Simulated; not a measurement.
`Cc1cc(-c2sc(C(F)(F)F)cc2C)sc1-c1cc(C)c(-c2cc(C)c(C(F)(F)F)s2)s1`, relaxed as a singlet with RKS PBE-D4/def2-SVP, starting from the GFN2-xTB geometry. Force threshold 0.03 eV/Å.

Single mean-field runs in def2-SVP are fitted with def2-universal-jkfit.

Start:

```xyz
48

C    -2.5849    1.2710   -2.9132
C    -1.4491    1.7242   -2.0586
C    -0.8639    2.9900   -2.1960
C     0.1901    3.2312   -1.3447
C     0.9628    4.4255   -1.2648
S     0.6075    5.7251   -2.3723
C     1.8536    6.6907   -1.6707
C     2.1300    8.0543   -2.1862
F     2.6063    8.0534   -3.4471
F     3.0431    8.6938   -1.4408
F     1.0376    8.8398   -2.2098
C     2.4976    6.0463   -0.6544
C     1.9986    4.7520   -0.4106
C     2.5392    3.8615    0.6546
S     0.4786    1.8464   -0.3380
C    -0.8324    0.9699   -1.0748
C    -1.1179   -0.3503   -0.6165
C    -2.2515   -1.1123   -0.7745
C    -2.1903   -2.3760   -0.1655
C    -3.3180   -3.3487   -0.2121
C    -0.9855   -2.5939    0.4774
C    -0.5296   -3.7225    1.2172
C     0.6749   -3.8417    1.8729
C     0.8524   -5.0680    2.5355
C     2.0632   -5.4370    3.3243
C    -0.2389   -5.8861    2.3653
C    -0.4185   -7.2470    2.9224
F    -1.5541   -7.8310    2.5183
F     0.5828   -8.0845    2.5818
F    -0.4483   -7.2580    4.2733
S    -1.4824   -5.1635    1.4090
S     0.0699   -1.2155    0.3158
H    -2.6762    1.9211   -3.7797
H    -2.4277    0.2488   -3.2524
H    -3.5222    1.3125   -2.3578
H    -1.2021    3.7219   -2.9088
H     3.3032    6.4907   -0.0974
H     2.9399    2.9437    0.2248
H     1.7565    3.5813    1.3590
H     3.3319    4.3696    1.1963
H    -3.1275   -0.7658   -1.2885
H    -3.6582   -3.5919    0.7941
H    -3.0076   -4.2779   -0.6890
H    -4.1509   -2.9299   -0.7707
H     1.4094   -3.0560    1.8778
H     1.7829   -5.7427    4.3312
H     2.7424   -4.5916    3.3873
H     2.5831   -6.2726    2.8564
```

Question: Estimate the energy that the relaxation releases and the steps that it takes.

Answer: 8.5 kcal/mol, in 5 steps; 19 s on 2 threads of AMD EPYC 7R13 on a shared host and a share (18 GiB) of an NVIDIA H100 80GB HBM3. No frequencies were taken in this run, so the end may be a saddle point.

Question: Does the start keep its bonding?

Answer: By distances, no bond broke or formed. The bond that changes most is C23–H45, from 1.08 to 1.10 Å (atoms count from 1).

Question: Predict the relaxed structure.

Answer: 
```xyz
48

C    -2.614    1.270   -2.955
C    -1.479    1.746   -2.095
C    -0.882    3.025   -2.234
C     0.178    3.281   -1.360
C     0.977    4.481   -1.267
S     0.631    5.797   -2.374
C     1.885    6.776   -1.683
C     2.173    8.145   -2.211
F     2.645    8.115   -3.484
F     3.101    8.765   -1.447
F     1.062    8.924   -2.231
C     2.535    6.120   -0.655
C     2.034    4.810   -0.401
C     2.582    3.913    0.671
S     0.430    1.894   -0.321
C    -0.864    0.990   -1.081
C    -1.152   -0.348   -0.625
C    -2.300   -1.126   -0.789
C    -2.240   -2.407   -0.175
C    -3.372   -3.392   -0.223
C    -1.016   -2.624    0.480
C    -0.538   -3.756    1.238
C     0.685   -3.877    1.906
C     0.875   -5.118    2.570
C     2.103   -5.490    3.354
C    -0.228   -5.952    2.397
C    -0.414   -7.322    2.960
F    -1.574   -7.879    2.537
F     0.597   -8.158    2.605
F    -0.440   -7.316    4.321
S    -1.476   -5.222    1.438
S     0.043   -1.238    0.295
H    -2.736    1.923   -3.841
H    -2.450    0.233   -3.310
H    -3.579    1.278   -2.404
H    -1.219    3.759   -2.980
H     3.359    6.577   -0.091
H     2.992    2.970    0.252
H     1.803    3.624    1.409
H     3.398    4.418    1.223
H    -3.196   -0.770   -1.311
H    -3.728   -3.664    0.794
H    -3.074   -4.340   -0.720
H    -4.232   -2.976   -0.781
H     1.434   -3.072    1.917
H     1.837   -5.823    4.377
H     2.798   -4.633    3.436
H     2.643   -6.331    2.873
```
Bond lengths: 21 × C–C 1.38 to 1.50 Å; 8 × C–S 1.73 to 1.75 Å; 6 × C–F 1.35 to 1.36 Å; 16 × C–H 1.10 to 1.11 Å.
